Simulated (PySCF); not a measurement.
# Cost of excited-state runs on `ClC1=C[P@@H](=O)C=C1`, C₄H₄ClOP

Geometry:
```
atom   x (Å)   y (Å)   z (Å)
  O1  -1.123  -0.177   1.437
  P2  -0.003  -0.444   0.464
  C3   0.813   0.922  -0.428
  C4   2.143   0.787  -0.315
  C5   2.566  -0.366   0.511
 Cl6   4.256  -0.640   0.736
  C7   1.587  -1.122   1.032
  H8  -0.323  -1.332  -0.619
  H9   0.298   1.702  -0.989
 H10   2.889   1.439  -0.772
 H11   1.718  -1.999   1.663
```

PySCF with density fitting, on 1 thread of an Arm Neoverse V1, shared host. Command: `OMP_NUM_THREADS=1 python excited_run.py task.json out`

(1) How long does each of these runs take, and how much memory?
- excited-state relaxation, PBE0/cc-pVDZ; state S1; TDA; grid level 1
- excited-state relaxation, PBE0/cc-pVDZ; state T1; UKS; grid level 1

Answers

(1) 
```csv
run,level,basis functions,wall time,peak memory (GiB)
excited-state relaxation,PBE0/cc-pVDZ,126,4 min,0.8
excited-state relaxation,PBE0/cc-pVDZ,126,120 s,0.61
```
Times from a shared host are rough.
